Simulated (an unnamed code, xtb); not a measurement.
One start relaxed at several levels (xtb for GFN2-xTB, else the unnamed code in def2-TZVP with def2 ECPs; the unnamed code runs restricted): PbCl4, start shape: seesaw.

```xyz
5

Pb     0.4416    -0.2691     0.0577
Cl     1.2455     1.4351     1.8514
Cl    -0.3623    -1.9732    -1.7360
Cl     0.3043     1.6449    -1.6991
Cl    -1.6292    -0.8378     1.5261
```
Charge 0, spin multiplicity 1.

Bonds are judged by distance (1.2 times the sum of covalent radii, 1.32 for bridging hydrogen, 1.5 where pieces are held stiffly; atoms across a flat four-ring of two O, N, S or halogen bridges, and doubly bridged s-block atoms, are not joined).

```tsv
level	first stationary point	lowering from it (kcal/mol)	final structure	point group	Cl–Pb bonds (Å)	lowest mode (cm⁻¹)	rough cost (core-s, shared machine)
GFN2-xTB	minimum	0.0	same bonds, tetrahedral	Td	2.481	53	-
B3LYP (VWN5)-D3(BJ)	minimum	0.0	same bonds, tetrahedral	Td	2.407	76	200
```

Spin–orbit coupling is left out, which matters for heavy atoms.
GFN2-xTB: Another start of this set ends 18.6 kcal/mol lower at this level (Cl2Pb + Cl2, closest contact Pb···Cl 2.98 Å; C1).
